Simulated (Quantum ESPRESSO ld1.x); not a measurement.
All-electron atom: Ac IV in [Xe] 4f14 5d10 6p6 7p2 (not the ground configuration). All-electron calculation, Dirac Kohn-Sham, BLYP, spin-unpolarised, spherical densities, point nucleus; open shells fill j = l - 1/2 first. Program: ld1.x of Quantum ESPRESSO 7.5.

Normalised radial functions P(r) = r R(r) (large component), r in bohr:

| r | 6p1/2 |
|---|---|
| 0.0007766 | 0.0072 |
| 0.001245 | 0.0112 |
| 0.001996 | 0.0178 |
| 0.003226 | 0.0292 |
| 0.005171 | 0.0486 |
| 0.008357 | 0.0808 |
| 0.0134 | 0.1256 |
| 0.02165 | 0.1678 |
| 0.03471 | 0.1500 |
| 0.05565 | -0.0028 |
| 0.08994 | -0.2193 |
| 0.1442 | -0.1098 |
| 0.233 | 0.3098 |
| 0.3736 | 0.0346 |
| 0.6037 | -0.5063 |
| 0.9679 | 0.2294 |
| 1.552 | 0.9237 |
| 2.508 | 0.4569 |
| 4.02 | 0.0534 |
| 6.497 | 0.0008 |
| 10.42 | 0.0000 |

6p1/2: eigenvalue -56.042 eV, 4 radial nodes at r = 0.0553, 0.163, 0.382, 0.878 bohr, <r> = 1.70 bohr, 90 % of the charge inside 2.42 bohr.

The run behind this took 2 s on one thread (processor not recorded).
